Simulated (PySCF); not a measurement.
## Ionisation energy (adiabatic, 0 K with zero-point energy, eV)

Computed at ωB97X-D3(BJ)/ma-def2-TZVP // PBE0-D3(BJ)/def2-SVP with PySCF (density fitting, grid level 2). The prefix ma- adds one diffuse s and one diffuse p function on all atoms but H. Zero-point energies come from unscaled PBE0-D3(BJ)/def2-SVP harmonic frequencies.

```csv
molecule,value
NN (H4N2),7.90
"N-methylformamide, CNC=O (C2H5NO)",9.76
"propyne, C#CC (C3H4)",10.12
"acetic acid, CC(=O)O (C2H4O2)",10.51
BrC(Br)(Br)Br (CBr4),10.59
FC(F)(Cl)Br (CBrClF2),11.16
"trichlorogallium, [Cl][Ga]([Cl])[Cl] (Cl3Ga)",11.47
"tetrafluorogermane, [F][Ge]([F])([F])[F] (F4Ge)",14.84
```

Gas phase, one low conformer a species, no spin-orbit coupling; the best conformer of a species may have been missed, which can turn small differences round.

Notes. carbon tetrabromide: Br1 and Br3 are equivalent in the parent, but the relaxed radical cation is symmetry-broken (Td to D2d), as a Jahn-Teller-type distortion or an artefact of the method; its spin populations, distances and adiabatic value belong to that structure; trichlorogallium: Cl1 and Cl3 are equivalent in the parent, but the relaxed radical cation is symmetry-broken (D3h to C2v), as a Jahn-Teller-type distortion or an artefact of the method; its spin populations, distances and adiabatic value belong to that structure; tetrafluorogermane: F1 and F4 are equivalent in the parent, but the relaxed radical cation is symmetry-broken (Td to C2v), as a Jahn-Teller-type distortion or an artefact of the method; its spin populations, distances and adiabatic value belong to that structure.

Timing: 8 timed runs behind this (inputs of 4 to 9 atoms) took 44 s to 23 min of wall time each (median 5.7 min), on one thread of various Arm Neoverse and Intel Xeon processors. The hosts were shared, so the times are rough.
